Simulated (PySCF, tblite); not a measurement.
Isomers of C8H14N2. Calculated harmonic vibrations of the isolated species, GFN2-xTB (tblite), most abundant isotopes, no scaling. The method is semi-empirical: single wavenumbers can be off by several per cent or more. One conformer each.

Electronic energies: PBE0/pcSseg-1 single points on the GFN2-xTB geometries (PySCF, gas phase).

| SMILES | electronic energy, lowest = 0 (kJ/mol) |
| --- | --- |
| C=C/C(C)=N\N=C/C(C)C | 192.9 |
| C=C/C=N/N(CC)C1CC1 | 245.6 |
| Cc1ccn(CC(C)C)n1 | 0.0 |
| C=CCN/N=C(/C)C1CC1 | 243.2 |
| C=CN(C)N=C1CCCC1 | 173.5 |

**Question.** How do GFN2-xTB zero-point energies change the relative energies?

**Answer.** 
| SMILES | ZPE (kJ/mol) | of it from modes above 1550 cm⁻¹ | electronic (kJ/mol) | with ZPE, lowest = 0 (kJ/mol) | lowest mode (cm⁻¹) | rings |
| --- | --- | --- | --- | --- | --- | --- |
| Cc1ccn(CC(C)C)n1 | 545.7 | 263.6 | 0.0 | 0.0 | 25 | 1 |
| C=CN(C)N=C1CCCC1 | 543.2 | 273.0 | 173.5 | 171.0 | 43 | 1 |
| C=C/C(C)=N\N=C/C(C)C | 534.6 | 284.7 | 192.9 | 181.8 | 21 | 0 |
| C=CCN/N=C(/C)C1CC1 | 536.2 | 276.3 | 243.2 | 233.7 | 25 | 1 |
| C=C/C=N/N(CC)C1CC1 | 536.7 | 274.7 | 245.6 | 236.7 | 42 | 1 |

The zero-point energies span 11.1 kJ/mol, from `C=C/C(C)=N\N=C/C(C)C` to `Cc1ccn(CC(C)C)n1`. The order is unchanged.

**Question.** And how do the electronic energies of GFN2-xTB itself compare?

**Answer.** `Cc1ccn(CC(C)C)n1` 0.0; `C=CN(C)N=C1CCCC1` 130.8; `C=C/C(C)=N\N=C/C(C)C` 194.2; `C=CCN/N=C(/C)C1CC1` 266.5; `C=C/C=N/N(CC)C1CC1` 237.5 kJ/mol, lowest = 0. Against the energies above, taken from the same isomer `Cc1ccn(CC(C)C)n1`, the largest difference is 42.7 kJ/mol.

**Question.** What do entropy and thermal enthalpy add at 298.15 K and 1 bar (rigid rotor, harmonic oscillator, one conformer each)?

**Answer.** 
```json
{"SMILES": "Cc1ccn(CC(C)C)n1", "point group": "C1", "symmetry number": "1", "S (J/(mol K))": "445.6", "H − H(0) (kJ/mol)": "32.00", "ZPE + H − H(0) − TS (kJ/mol)": "444.9"}
{"SMILES": "C=CN(C)N=C1CCCC1", "point group": "C1", "symmetry number": "1", "S (J/(mol K))": "426.5", "H − H(0) (kJ/mol)": "30.93", "ZPE + H − H(0) − TS (kJ/mol)": "447.0"}
{"SMILES": "C=C/C=N/N(CC)C1CC1", "point group": "C1", "symmetry number": "1", "S (J/(mol K))": "447.0", "H − H(0) (kJ/mol)": "32.95", "ZPE + H − H(0) − TS (kJ/mol)": "436.4"}
```

Not tabulated: `C=C/C(C)=N\N=C/C(C)C` (lowest mode only 21 cm⁻¹); `C=CCN/N=C(/C)C1CC1` (lowest mode only 25 cm⁻¹).

Wall-clock times with 24 atoms in the input, where recorded: PBE0/pcSseg-1 NMR shielding in PySCF (5 runs), 52 s to 2.4 min each. They ran on one thread of various Arm Neoverse and Intel Xeon processors (where recorded). Each time covers all that its run computed. Some hosts were shared with other jobs.
